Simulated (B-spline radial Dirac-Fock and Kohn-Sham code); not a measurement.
## Photoemission from Po at 12000 eV, detector at θ = 45°, φ = 0°

System: neutral polonium, configuration 1s2 2s2 2p6 3s2 3p6 3d10 4s2 4p6 4d10 4f14 5s2 5p6 5d10 6s2 6p4. These are calculated numbers from a radial B-spline solver; the model is Dirac-Hartree-Slater photoionisation with a Latter tail; cross sections with all multipoles, angular parameters from the dipole term and its interference with E2. Thresholds are tabulated edges, those marked * orbital energies of the model. For linearly polarised light dσ/dΩ = σ/(4π) [1 + β P₂(cos θ) + (δ + γ cos²θ) sin θ cos φ], with θ from the polarisation vector and φ the angle between the beam and the projection of the electron momentum on the plane normal to the polarisation. The dipole factor is 1 + βP₂ and the non-dipole term is the rest of the bracket. Open shells are filled statistically over j.

Input of the calculation (task.json; shells as n, l, electrons):

```json
{"items": [{
  "Z": 84,
  "q": 0,
  "cfg": [[1, 0, 2], [2, 0, 2], [2, 1, 6], [3, 0, 2], [3, 1, 6], [3, 2, 10], [4, 0, 2], [4, 1, 6], [4, 2, 10], [4, 3, 14], [5, 0, 2], [5, 1, 6], [5, 2, 10], [6, 0, 2], [6, 1, 4]],
  "A": 209,
  "rrms": 5.5628,
  "do": "xps",
  "hv": [53.7, 55.0, 60, 80, 82.7, 84.6, 150, 158.0, 165.0, 186.0, 200, 202.0, 205.0, 280.0, 300, 366.0, 453.0, 534.0, 585.0, 800, 889.0, 1100.0, 2000, 2800.0, 3010.0, 3720.0, 7690.0, 8400.0, 12000, 12100.0],
  "edges": {"K": 93105.0, "L1": 16939.0, "L2": 16244.0, "L3": 13814.0, "M1": 4149.0, "M2": 3854.0, "M3": 3302.0, "M4": 2798.0, "M5": 2683.0, "N1": 995.0, "N2": 851.0, "N3": 705.0, "N4": 500.0, "N5": 473.0, "N6": 184.0, "N7": 184.0, "O1": 177.0, "O2": 132.0, "O3": 104.0}
}]}
```

Launch: `python xray2_run.py task.json out`

```
subshell  threshold (eV)  σ (kb)     β      γ       δ  dipole factor  non-dipole term  dσ/dΩ (kb/sr)
      3s          4149.0    3.35  1.91  -0.14  -0.005          1.477           -0.054          0.379
   3p1/2          3854.0    4.34  1.58   0.38   0.007          1.395           +0.140          0.529
   3p3/2          3302.0    7.22  1.71   0.53   0.035          1.427           +0.212          0.942
   3d3/2          2798.0    3.62  1.26   1.52   0.182          1.314           +0.667          0.571
   3d5/2          2683.0    4.61  1.11   1.52   0.207          1.278           +0.684          0.720
      4s           995.0   0.932  1.91  -0.19  -0.005          1.478           -0.069          0.104
   4p1/2           851.0    1.06  1.59   0.60   0.004          1.399           +0.214          0.137
   4p3/2           705.0    1.72  1.73   0.75   0.029          1.433           +0.285          0.235
   4d3/2           500.0   0.791  1.24   1.63   0.163          1.311           +0.693          0.126
   4d5/2           473.0   0.999  1.08   1.59   0.196          1.269           +0.702          0.157
   4f5/2           184.0  0.0799  0.70   1.75   0.480          1.175           +0.960         0.0136
   4f7/2           184.0  0.0961  0.67   1.71   0.501          1.168           +0.959         0.0163
      5s           177.0   0.214  1.91  -0.18  -0.005          1.478           -0.067         0.0240
   5p1/2           132.0   0.218  1.60   0.64   0.004          1.399           +0.230         0.0283
   5p3/2           104.0   0.340  1.74   0.79   0.028          1.434           +0.300         0.0469
   5d3/2          41.47*   0.113  1.24   1.65   0.160          1.310           +0.697         0.0180
   5d5/2          37.74*   0.140  1.07   1.61   0.194          1.267           +0.705         0.0219
      6s          19.81*  0.0317  1.91  -0.18  -0.005          1.478           -0.066        0.00356
   6p1/2           9.81*  0.0152  1.60   0.65   0.003          1.399           +0.233        0.00198
   6p3/2           7.07*  0.0199  1.74   0.80   0.028          1.434           +0.302        0.00275
```
